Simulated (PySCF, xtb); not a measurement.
Ga2(mu-H)2(Cl)4 (Cl4Ga2H2), SMILES [Cl][GaH][Cl].[Cl][GaH][Cl] (of the two monomers; the molecule is their bridged dimer), neutral, multiplicity 1.

Harmonic wavenumbers (cm⁻¹) from GFN2-xTB (xtb) at its own minimum, in rising order: 17, 41, 64, 69, 90, 97, 109, 134, 363, 366, 421, 427, 488, 520, 532, 561, 1468, 1474.

Q: What does r2SCAN-D4/def2-SVP run with PySCF give at its own minimum? (An estimate is asked for; the answer gives what the named calculation found.)

A: 40, 53, 68, 97, 102, 118, 119, 226, 396, 423, 469, 477, 652, 777, 1152, 1306, 1358, 1564. Paired by order, the mean absolute difference is 132 cm⁻¹ and the zero-point energies are 10.4 and 13.4 kcal/mol.
